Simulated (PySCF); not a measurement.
**Multinuclear NMR of C2H11NOSi3**

Molfile (atoms numbered from 1):
```
C2H11NOSi3
     RDKit          3D

 18 17  0  0  0  0  0  0  0  0999 V2000
    3.0124   -0.7557   -0.1355 C   0  0  0  0  0  0  0  0  0  0  0  0
    1.5190   -0.7385    0.0032 C   0  0  0  0  0  0  0  0  0  0  0  0
    0.9316   -1.5692    0.6629 O   0  0  0  0  0  0  0  0  0  0  0  0
    0.5455    0.6362   -0.8924 Si  0  0  0  0  0  4  0  0  0  0  0  0
   -1.0993    0.3278   -0.5141 N   0  0  0  0  0  0  0  0  0  0  0  0
   -2.2323    1.4890   -1.1568 Si  0  0  0  0  0  4  0  0  0  0  0  0
   -1.6012   -1.0332    0.5146 Si  0  0  0  0  0  4  0  0  0  0  0  0
    3.4582   -1.5843    0.4114 H   0  0  0  0  0  0  0  0  0  0  0  0
    3.2642   -0.8282   -1.1910 H   0  0  0  0  0  0  0  0  0  0  0  0
    3.4088    0.1877    0.2334 H   0  0  0  0  0  0  0  0  0  0  0  0
    0.8372    0.5275   -2.3283 H   0  0  0  0  0  0  0  0  0  0  0  0
    1.0326    1.9290   -0.3903 H   0  0  0  0  0  0  0  0  0  0  0  0
   -2.0370    2.7694   -0.4695 H   0  0  0  0  0  0  0  0  0  0  0  0
   -3.5863    0.9884   -0.9676 H   0  0  0  0  0  0  0  0  0  0  0  0
   -1.9302    1.6615   -2.5804 H   0  0  0  0  0  0  0  0  0  0  0  0
   -1.1392   -0.8225    1.8813 H   0  0  0  0  0  0  0  0  0  0  0  0
   -1.3260   -2.2915   -0.1683 H   0  0  0  0  0  0  0  0  0  0  0  0
   -3.0669   -0.8871    0.5463 H   0  0  0  0  0  0  0  0  0  0  0  0
  1  2  1  0
  2  3  2  0
  2  4  1  0
  4  5  1  0
  5  6  1  0
  5  7  1  0
  1  8  1  0
  1  9  1  0
  1 10  1  0
  4 11  1  0
  4 12  1  0
  6 13  1  0
  6 14  1  0
  6 15  1  0
  7 16  1  0
  7 17  1  0
  7 18  1  0
M  END
```

All values are calculated (PySCF 2.14.0 with density-fitted response routines): NMR shieldings at PBE0/pcSseg-1/GIAO, coordinates at the GFN2-xTB level. No relativistic terms, no solvent model, one conformer, one averaged value for each set of equivalent atoms.

(1) What are the ²⁹Si shifts?

(2) What are the ¹⁵N shifts?

(3) Where does ¹⁷O resonate?

Results:

(1) 
```
  atoms                  environment  σ (ppm)  δ (ppm)
Si6/Si7     silicon bonded to N, 3 H    392.4    -42.6
    Si4  silicon bonded to C, N, 2 H    404.0    -52.1
```

Shieldings were converted by a linear fit to measured shifts: ²⁹Si (scatter 8.9 ppm rms, 25.8 ppm with the 6 outliers that the fit left out vs TMS, solution or neat liquid). A few per cent of atoms miss by over 2 rms, more outside the fitted compound classes.

On a 400 MHz spectrometer ²⁹Si resonates near 79.5 MHz, so 1 ppm is 79.5 Hz.

(2) 
```tsv
atoms	environment	σ (ppm)	δ (ppm)
N5	nitrogen bonded to 3 Si	280.0	-406.1
```

Shieldings were converted by a linear fit to measured shifts: ¹⁵N (scatter 6.3 ppm rms vs CH3NO2, solution or neat liquid). A few per cent of atoms miss by over 2 rms, more outside the fitted compound classes.

On a 300 MHz spectrometer ¹⁵N resonates near 30.4 MHz, so 1 ppm is 30.4 Hz.

(3) 
```
atoms      environment  σ (ppm)  δ (ppm)
   O3  carbonyl oxygen   -474.1    698.5
```

Shieldings were converted by a linear fit to measured shifts: ¹⁷O: δ = 266.70 − 0.911σ (rms 10.7 ppm, 155 shifts, 12.2 ppm with the 3 outliers that the fit left out vs liquid water, solution or neat liquid). A few per cent of atoms miss by over 2 rms, more outside the fitted compound classes.

On a 300 MHz spectrometer ¹⁷O resonates near 40.7 MHz, so 1 ppm is 40.7 Hz.

The PBE0/pcSseg-1 NMR shielding run behind this (18 atoms in its input) took 60 s (wall time) on one thread of Arm Neoverse N1, with a peak memory of 0.87 GiB. The host was shared, so the time is rough.
